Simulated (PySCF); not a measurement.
Species: C₅H₉FO.
Cartesian coordinates in Å at the GFN2-xTB level; atoms count from 1:
```
atom  x, y, z in Å
C1     1.508   -1.053    0.734
C2     0.587   -0.624   -0.403
C3     0.422    0.902   -0.503
C4    -0.919    1.149    0.189
C5    -1.654   -0.144   -0.150
F6    -2.220   -0.010   -1.419
O7    -0.730   -1.150   -0.159
H8     1.462   -2.132    0.850
H9     1.198   -0.592    1.668
H10    2.531   -0.762    0.513
H11    0.948   -1.053   -1.345
H12    0.359    1.210   -1.547
H13    1.246    1.428   -0.028
H14   -1.447    2.021   -0.187
H15   -0.806    1.226    1.270
H16   -2.491   -0.407    0.507
```

Definitions: NICS(0) = −σiso at the ring centroid; NICS(1) = −σiso and NICS(1)zz = −σzz at ±1 Å along the ring normal z. Level: GIAO PBE0/pcSseg-1 (PySCF, non-relativistic, gas phase) on the GFN2-xTB geometry, one conformer.

Ring bond lengths (Å), with Mayer bond orders in brackets: C2–C3 1.539 (1.01), C3–C4 1.529 (1.01), C4–C5 1.525 (1.02), C5–O7 1.366 (1.04), O7–C2 1.439 (0.86).

Task: Give the NICS values of each ring in ppm.

Result: 
```csv
ring,type,NICS(0),"NICS(1), two faces","NICS(1)zz, two faces",rms pucker (Å),"centre to ring atoms, mean (Å)"
C2–C3–C4–C5–O7,5-membered ring with O; formal bonds all single,-7.3,-3.0 / -4.4,-4.9 / -6.6,0.15,1.24
```

Task: What do they say, and how far can they be read as aromaticity?

Result: 
- C2–C3–C4–C5–O7: mean NICS(1)zz -5.7 ppm, shielded. C2, C3, C4, C5 have four or more neighbours; no verdict on aromaticity is drawn.

Task: What field does 9.4 T along the ring normal induce along that normal at the first NICS(1) probe listed for ring C2–C3–C4–C5–O7, 1 Å off the ring?

Result: NICSzz × B0 = -4.9 ppm × 9.4 T = -46 μT, against the applied field.

Task: What are the shieldings of the ring atoms and their hydrogens in the same run (means over atoms taken as equivalent)?

Result: 
| atoms | environment | σ isotropic (ppm) | principal values of the symmetric part, first atom (ppm) |
| --- | --- | --- | --- |
| C2 | sp3 carbon bound to oxygen | 105.6 | 61.7, 96.0, 159.0 |
| C3 | ring CH2 carbon | 156.1 | 132.3, 157.6, 178.6 |
| C4 | ring CH2 carbon | 151.2 | 128.5, 148.8, 176.4 |
| C5 | sp3 C–F carbon | 69.1 | 43.5, 72.9, 91.0 |
| O7 | cyclic ether oxygen | 198.4 | 161.1, 188.3, 245.9 |
| H11 | methine hydrogen | 26.99 | 24.0, 25.4, 31.5 |
| H12 | methylene hydrogen | 29.30 | 25.1, 26.7, 36.0 |
| H13 | methylene hydrogen | 30.33 | 26.2, 28.5, 36.3 |
| H14 | methylene hydrogen | 29.63 | 26.0, 26.7, 36.3 |
| H15 | methylene hydrogen | 29.90 | 25.8, 27.8, 36.0 |
| H16 | methine hydrogen | 25.63 | 21.8, 25.0, 30.1 |

The PBE0/pcSseg-1 NMR shielding run behind this (16 atoms in its input) took 20 s of wall time on one thread (processor not recorded).
